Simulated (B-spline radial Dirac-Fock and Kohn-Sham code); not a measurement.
**Magnetic form factor of the 5f shell of Es⁵⁺**

System: einsteinium as Es⁵⁺, [Rn] 5f8.

These are calculated numbers from a radial finite-basis atomic code; the model is relativistic Hartree-Fock (Dirac-Fock) wave functions, averaged over the configuration. ⟨j_K⟩ is the integral of the 5f radial density with the spherical Bessel function j_K(4πsr), s = sin θ/λ.

Hund's rules give S = 3, L = 3, J = 6 for 5f8, so g = 1.500, and the dipole approximation is F = ⟨j0⟩ + C₂⟨j2⟩ with C₂ = (2 − g)/g = 0.333.

```
s (Å⁻¹)     ⟨j0⟩     ⟨j2⟩    ⟨j4⟩    ⟨j6⟩  F (dipole)
      0   1.0000   0.0000  0.0000  0.0000      1.0000
   0.05   0.9781   0.0087  0.0000  0.0000      0.9810
    0.1   0.9155   0.0331  0.0005  0.0000      0.9265
   0.15   0.8203   0.0687  0.0023  0.0001      0.8432
    0.2   0.7038   0.1093  0.0064  0.0003      0.7402
   0.25   0.5782   0.1488  0.0136  0.0009      0.6278
    0.3   0.4543   0.1821  0.0239  0.0022      0.5150
   0.35   0.3403   0.2061  0.0368  0.0044      0.4090
    0.4   0.2412   0.2196  0.0511  0.0078      0.3144
   0.45   0.1596   0.2228  0.0658  0.0124      0.2338
    0.5   0.0955   0.2171  0.0797  0.0181      0.1679
    0.6   0.0144   0.1867  0.1016  0.0315      0.0766
    0.7  -0.0193   0.1435  0.1127  0.0455      0.0285
    0.8  -0.0242   0.0997  0.1132  0.0575      0.0090
    0.9  -0.0150   0.0620  0.1051  0.0661      0.0057
      1  -0.0012   0.0333  0.0917  0.0706      0.0099
    1.1   0.0119   0.0137  0.0756  0.0711      0.0164
    1.2   0.0217   0.0020  0.0593  0.0684      0.0223
    1.4   0.0300  -0.0050  0.0309  0.0563      0.0283
    1.6   0.0273  -0.0009  0.0119  0.0408      0.0270
```

Radial moments of the shell: ⟨r²⟩ = 1.201, ⟨r⁴⟩ = 2.550, ⟨r⁶⟩ = 8.918 in powers of bohr.
